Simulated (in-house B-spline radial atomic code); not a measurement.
Spin-orbit splittings of orbital energies (j = l + 1/2 less j = l - 1/2) and ratios of mean radii (lower j over upper j) along the 81-electron series, configuration [Xe] 4f14 5d10 6s2 6p1. Computed with a B-spline radial code for spherical atoms: Dirac-Hartree-Fock, average of the configuration, finite nuclei.

```json
{"ion": "Fr6+", "Z": "87", "splitting of 5d (eV)": "5.2817", "radius ratio of 5d": "0.97058", "splitting of 6p (eV)": "6.8151", "radius ratio of 6p": "0.9217", "splitting of 5p (eV)": "36.784", "radius ratio of 5p": "0.91234"}
{"ion": "Ra7+", "Z": "88", "splitting of 5d (eV)": "5.8986", "radius ratio of 5d": "0.97102", "splitting of 6p (eV)": "8.1004", "radius ratio of 6p": "0.92227", "splitting of 5p (eV)": "40.212", "radius ratio of 5p": "0.91159"}
{"ion": "Ac8+", "Z": "89", "splitting of 5d (eV)": "6.5571", "radius ratio of 5d": "0.97133", "splitting of 6p (eV)": "9.4924", "radius ratio of 6p": "0.92248", "splitting of 5p (eV)": "43.889", "radius ratio of 5p": "0.91074"}
{"ion": "Th9+", "Z": "90", "splitting of 5d (eV)": "?", "radius ratio of 5d": "?", "splitting of 6p (eV)": "?", "radius ratio of 6p": "?", "splitting of 5p (eV)": "?", "radius ratio of 5p": "?"}
{"ion": "Pa10+", "Z": "91", "splitting of 5d (eV)": "8.0044", "radius ratio of 5d": "0.97166", "splitting of 6p (eV)": "12.622", "radius ratio of 6p": "0.9221", "splitting of 5p (eV)": "52.039", "radius ratio of 5p": "0.90872"}
{"ion": "U11+", "Z": "92", "splitting of 5d (eV)": "8.7963", "radius ratio of 5d": "0.97172", "splitting of 6p (eV)": "14.372", "radius ratio of 6p": "0.92161", "splitting of 5p (eV)": "56.536", "radius ratio of 5p": "0.90757"}
{"ion": "Np12+", "Z": "93", "splitting of 5d (eV)": "?", "radius ratio of 5d": "?", "splitting of 6p (eV)": "?", "radius ratio of 6p": "?", "splitting of 5p (eV)": "?", "radius ratio of 5p": "?"}
{"ion": "Pu13+", "Z": "94", "splitting of 5d (eV)": "10.524", "radius ratio of 5d": "0.97166", "splitting of 6p (eV)": "18.285", "radius ratio of 6p": "0.92019", "splitting of 5p (eV)": "66.453", "radius ratio of 5p": "0.90499"}
{"ion": "Am14+", "Z": "95", "splitting of 5d (eV)": "11.464", "radius ratio of 5d": "0.97157", "splitting of 6p (eV)": "20.461", "radius ratio of 6p": "0.91928", "splitting of 5p (eV)": "71.904", "radius ratio of 5p": "0.90357"}
```

Question: Fill in the row of Th9+.

Answer: splitting of 5d (eV): 7.2585; radius ratio of 5d: 0.97154; splitting of 6p (eV): 10.997; radius ratio of 6p: 0.9224; splitting of 5p (eV): 47.826; radius ratio of 5p: 0.90978.

Question: Fill in the row of Np12+.

Answer: splitting of 5d (eV): 9.6357; radius ratio of 5d: 0.97171; splitting of 6p (eV): 16.258; radius ratio of 6p: 0.92097; splitting of 5p (eV): 61.338; radius ratio of 5p: 0.90632.

Question: With what power of Z does the column «splitting of 5p (eV)» change over this range?

Answer: A fit of the logarithm of its size against log Z from Z = 87 to 95 has slope 7.62. An unscreened hydrogenic electron would give 4 at low Z; screening and relativity both raise the apparent power.

Cost: 9 timed runs behind this needed 1.3 to 2.2 s of wall time each (median 1.7 s), on one thread (processor not recorded).
